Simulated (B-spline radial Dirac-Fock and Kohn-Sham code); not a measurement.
# X-ray scattering factor of Nd⁵²⁺

System: Nd⁵²⁺, configuration [He] 2s2 2p4.

Input file task.json (cfg lists n, l and occupation; rrms is the nuclear radius in fm):

```json
{"items": [{
  "Z": 60,
  "q": 52,
  "cfg": [[1, 0, 2], [2, 0, 2], [2, 1, 4]],
  "A": 142,
  "rrms": 4.9123,
  "do": ["scatter"],
  "s": [0.0, 0.03, 0.04, 0.05, 0.06, 0.08, 0.1, 0.13, 0.16, 0.2, 0.26, 0.32, 0.41, 0.51, 0.64, 0.81, 1.02, 1.29, 1.62, 2.05, 2.58, 3.25, 4.1],
  "pz": [0, 0.1, 0.2, 0.3, 0.4, 0.5, 0.6, 0.8, 1.0, 1.2, 1.4, 1.6, 1.8, 2.0, 2.5, 3.0, 4.0, 5.0, 7.0, 10.0, 15.0, 20.0, 30.0, 40.0, 60.0, 100.0],
  "hv_scatter": [1000, 5000, 10000, 17479.3, 20000, 50000, 100000, 1000000]
}]}
```

Command: `python xray_run.py task.json out`

The computed values come from an atomic code on a B-spline grid: Dirac-Fock orbitals of the configuration average with a finite nucleus. f₀ is the Fourier transform of the spherical electron density, S the Waller-Hartree incoherent function, and s = sin θ/λ.

| s (Å⁻¹) | f₀ | S |
| --- | --- | --- |
| 0 | 8.000 | 0.000 |
| 0.03 | 8.000 | 0.001 |
| 0.04 | 7.999 | 0.001 |
| 0.05 | 7.999 | 0.001 |
| 0.06 | 7.998 | 0.002 |
| 0.08 | 7.997 | 0.004 |
| 0.1 | 7.996 | 0.006 |
| 0.13 | 7.993 | 0.009 |
| 0.16 | 7.989 | 0.014 |
| 0.2 | 7.983 | 0.022 |
| 0.26 | 7.971 | 0.037 |
| 0.32 | 7.955 | 0.057 |
| 0.41 | 7.927 | 0.093 |
| 0.51 | 7.888 | 0.143 |
| 0.64 | 7.824 | 0.223 |
| 0.81 | 7.721 | 0.352 |
| 1.02 | 7.563 | 0.548 |
| 1.29 | 7.318 | 0.849 |
| 1.62 | 6.961 | 1.278 |
| 2.05 | 6.428 | 1.898 |
| 2.58 | 5.713 | 2.693 |
| 3.25 | 4.801 | 3.639 |
| 4.1 | 3.764 | 4.627 |

f₀ starts at the number of electrons, 8, and has fallen to half at s ≈ 3.91 Å⁻¹. The sum of ⟨r²⟩ over the electrons is 0.05924 bohr².
